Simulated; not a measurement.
Valence configurations of Th II (all share [Rn]). All-electron calculation, scalar-relativistic Kohn-Sham, PBE, spin-polarised, spherical densities, finite nucleus; open shells are filled with parallel spins first (spin-orbit coupling, left out, can overturn this in heavy ions); Fermi nuclear charge, rms radius 5.7848 fm. Program: a radial shooting solver on a logarithmic mesh with Libxc functionals. Energies are relative to 6d1 7s2; eigenvalues in eV for spin up.

valence          E (eV)  moment (Bohr magnetons)    e(6d)   e(7p)    e(7s)
6d2 7s1          -0.337                        3   -9.241       -  -10.009
6d1 7s2           0.000                        1   -9.781       -  -10.279
6d3               0.493                        3   -8.410       -        -
6d0.5 7s2 7p0.5   1.946                        1  -10.629  -6.616  -10.976
6d2.5 7p0.5       2.102                        3   -9.283  -5.904        -
6d1 7s1 7p1       3.377                        3  -10.921  -6.937  -11.363
6d1.5 7s0.5 7p1   3.608                        3  -10.529  -6.701  -11.022
6d0.5 7s1.5 7p1   3.778                        2  -11.184  -7.089  -11.514
6d2 7p1           3.867                        3  -10.128  -6.462        -
7s2 7p1           4.011                        1        -  -7.184  -11.628

NIST lists [Rn] 6d1 7s2 as the ground configuration; this level of theory puts 6d2 7s1 lower, by 0.337 eV. The energies are those of spherical high-spin densities, not of single terms.

Timing: 10 timed runs behind this took 0.4 to 0.45 s of wall time each (median 0.43 s), on one thread (processor not recorded).
